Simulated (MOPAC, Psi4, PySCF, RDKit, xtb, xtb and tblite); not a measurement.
Torsional profile of SMILES C(c1sc(cc1)O)=C (C6H6OS). Scanned: dihedral S8–C6–O7–H14; all other coordinates were relaxed at GFN2-xTB. Points at φ and −φ are mirror images.

Geometry of the scan point at 180° (Å):
```
14

C      2.6105     0.9513    -0.0186
C      1.8696    -0.1156     0.2664
C      0.4457    -0.2031     0.1007
C     -0.3579    -1.2731     0.3788
C     -1.7227    -1.0477     0.1075
C     -1.9497     0.2036    -0.3796
O     -3.1169     0.7777    -0.7504
S     -0.5001     1.1354    -0.5177
H      2.1667     1.8527    -0.4077
H      3.6759     0.9564     0.1270
H      2.3303    -1.0145     0.6571
H      0.0186    -2.2019     0.7693
H     -2.4981    -1.7772     0.2657
H     -3.8419     0.1542    -0.6240
```

Levels: GFN2-xTB (xtb and tblite); MMFF94 // GFN2-xTB (RDKit); PBE0/def2-SVP // GFN2-xTB (Psi4); PBE0-D3(BJ)/def2-SVP // GFN2-xTB (Psi4); PBE/def2-SVP // GFN2-xTB (Psi4); PBE-D3(BJ)/def2-SVP // GFN2-xTB (Psi4); UFF // GFN2-xTB (RDKit); PM6, restricted, heats of formation // GFN2-xTB (MOPAC); PM7, restricted, heats of formation // GFN2-xTB (MOPAC); GFN1-xTB // GFN2-xTB (xtb); RKS-B3LYP/6-31G* = restricted B3LYP/6-31G*, spherical d, density fitting // GFN2-xTB (PySCF); RKS-B3LYP/LANL2DZ = restricted B3LYP/LANL2DZ, with its core potentials past Ne // GFN2-xTB run with PySCF; RHF/6-31G* = PySCF 2.14.0 with restricted Hartree-Fock/6-31G*, spherical d, density fitting // GFN2-xTB; RKS-LDA (SVWN5)/6-31G* = PySCF with restricted LDA (SVWN5)/6-31G*, spherical d, density fitting // GFN2-xTB.

Least-squares fit of E(φ) = a0 + Σ (a_n cos nφ + b_n sin nφ), n = 1 to 4, to the 12 scan points, in kcal/mol above the lowest point of each profile (levels whose profile four harmonics don't fit are not listed):

| method | a0 | a1 | b1 | a2 | b2 | a3 | b3 | a4 | b4 | rms of fit |
|---|---|---|---|---|---|---|---|---|---|---|
| GFN2-xTB | 1.98 | -0.71 | 0.00 | -1.47 | 0.00 | 0.18 | 0.00 | 0.04 | 0.00 | 0.01 |
| MMFF94 | 4.90 | -1.26 | 0.00 | -3.65 | 0.00 | -0.06 | 0.00 | 0.08 | 0.00 | 0.01 |
| PBE0/def2-SVP | 1.12 | 0.03 | 0.00 | -0.93 | 0.00 | 0.19 | 0.00 | 0.03 | 0.00 | 0.00 |
| PBE0-D3(BJ)/def2-SVP | 1.12 | 0.03 | 0.00 | -0.93 | 0.00 | 0.19 | 0.00 | 0.03 | 0.00 | 0.00 |
| PBE/def2-SVP | 1.20 | -0.09 | 0.00 | -1.13 | 0.00 | 0.20 | 0.00 | 0.05 | 0.00 | 0.00 |
| PBE-D3(BJ)/def2-SVP | 1.20 | -0.09 | 0.00 | -1.14 | 0.00 | 0.20 | 0.00 | 0.05 | 0.00 | 0.00 |
| UFF | 4.63 | -0.87 | 0.00 | -3.95 | 0.00 | 0.01 | 0.00 | 0.19 | 0.00 | 0.00 |
| PM6 | 1.49 | 0.35 | 0.00 | -1.00 | 0.00 | 0.19 | 0.00 | 0.04 | 0.00 | 0.00 |
| PM7 | 1.99 | 1.03 | 0.00 | -0.78 | 0.00 | 0.22 | 0.00 | 0.03 | 0.00 | 0.00 |
| GFN1-xTB | 1.67 | -0.51 | 0.00 | -1.30 | 0.00 | 0.13 | 0.00 | 0.01 | 0.00 | 0.00 |
| RKS-B3LYP/6-31G* | 0.94 | 0.00 | 0.00 | -0.71 | 0.00 | 0.25 | 0.00 | 0.03 | 0.00 | 0.00 |
| RKS-B3LYP/LANL2DZ | 0.68 | 0.18 | 0.00 | -0.27 | 0.00 | 0.25 | 0.00 | 0.03 | 0.00 | 0.00 |
| RHF/6-31G* | 1.01 | 0.32 | 0.00 | -0.41 | 0.00 | 0.24 | 0.00 | -0.03 | 0.00 | 0.01 |
| RKS-LDA (SVWN5)/6-31G* | 1.05 | -0.14 | 0.00 | -1.00 | 0.00 | 0.24 | 0.00 | 0.05 | 0.00 | 0.00 |
